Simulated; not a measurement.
Basis-set extrapolation for CH$_{9}$BN$_{2}$Si (`CN[SiH2]BN`) (PBE0-D4/def2-TZVP geometry, frozen core). Multiplicity 1, RHF reference.

|  | def2-TZVPP | def2-QZVPP |
| --- | --- | --- |
| HF | -465.754278 | -465.772060 |
| MP2 correlation | -0.831729 | -0.888807 |
| CCSD(T) correlation | -0.921081 | not run |

Energies in hartree. Use E(X) = E(∞) + A·exp(−7.88·√X) for Hartree–Fock and E(X) = E(∞) + B·X^(−2.97) for correlation, with X = 3 and 4, and add CCSD(T) minus MP2 of the smaller set to the MP2 limit.

Question: What is the CCSD(T) energy at the basis-set limit?

Answer: HF limit: -465.772060 + (-0.017782) × 0.13774 = -465.77451. MP2 limit: -0.888807 + (-0.057078) × 0.74074 = -0.93109. Higher-order term: -0.921081 − (-0.831729) = -0.08935. Total: -466.79495 hartree, 314.0 kJ/mol below CCSD(T)/def2-TZVPP.

Wall times of runs on this molecule (14 atoms): PBE0-D4/def2-TZVPP single point, 2.4 s; PBE0-D4/def2-TZVP vibrational analysis, 2.5 min. They ran on 4 threads of Intel Xeon Platinum 8488C. The hosts were shared, so the times are rough. The program was a development build.
